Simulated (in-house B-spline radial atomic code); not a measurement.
## PBE0 excitations of At7+

Method: PBE0. Computed with a B-spline radial code for spherical atoms: linear response of the closed shell [Xe] 4f14 5d10 with the functional's adiabatic kernel; scalar-relativistic (spin-free one-electron X2C), finite nucleus, no spin-orbit coupling, no double excitations, S, P, D and F terms only; shells from n = 3 respond. Only terms of natural parity with L up to 3 were computed.

Spin-orbit coupling is strong here, so these LS terms don't match observed levels.

Command:
```bash
python run_td.py task.json out
```
Settings (radii: box in bohr, nucleus in fm):
```
Z                        85
electrons                78
configuration            [Xe] 4f14 5d10
hamiltonian              x2c
method                   pbe0
box_radius               12.81
rms_radius               5.53912
intervals                69
```

Time taken, with all properties: 12 s on 1 thread of Arm Neoverse N1, on a shared host.

The lowest states, in the order of their Tamm-Dancoff energies; the method's threshold (minus the highest occupied level) is 125.93 eV. Labels give the largest channel, * marks a mixed state, and oscillator strengths are full-response dipole values. Semilocal kernels can invert the small singlet-triplet splittings of Rydberg terms. Energies in eV:

| state | full response | Tamm-Dancoff | oscillator strength |
| --- | --- | --- | --- |
| 5d → 6s 3D | 29.312 | 29.339 | - |
| 5d → 6s 1D | 30.51 | 30.54 | - |
| 5d → 6p 3P | 47.52 | 47.55 | - |
| 5d → 6p 3F | ? | ? | - |
| 5d → 6p 1F | 48.50 | 48.50 | - |
| 5d → 6p 1P | 49.59 | 49.67 | 1.2 |
| 5d → 5f 3P | 64.42 | 64.47 | - |
| 5d → 5f 3F | 65.73 | 65.76 | - |
| 5d → 5f 1F | 67.58 | 67.62 | - |
| 5d → 6d 3S | ? | ? | - |
| 5d → 6d 3D | 70.31 | 70.32 | - |
| 5d → 6d 1D | 70.84 | 70.85 | - |
| 5d → 6d 1S | 74.65 | 75.09 | - |
| 5d → 7s 3D | 75.99 | 75.99 | - |
| 5d → 7s 1D | 76.24 | 76.24 | - |
| 5d → 5f 1P | 75.36 | 76.49 | 7 |

Problem. Where does 5d → 6d 3S lie?

Solution. At 69.30 eV in full response, 69.32 eV in Tamm-Dancoff.

Problem. Where does 5d → 6p 3F lie?

Solution. At 47.91 eV in full response, 47.93 eV in Tamm-Dancoff.

Problem. How large is the singlet-triplet splitting of 5d → 6s (D terms) in Tamm-Dancoff?

Solution. 1.2 eV, from the unrounded values.

Problem. What polarisabilities and dispersion coefficient does the method give?

Solution. Dipole 1.829 bohr³, quadrupole 3.171 bohr⁵, C6 7.456 hartree·bohr⁶ for two such species.
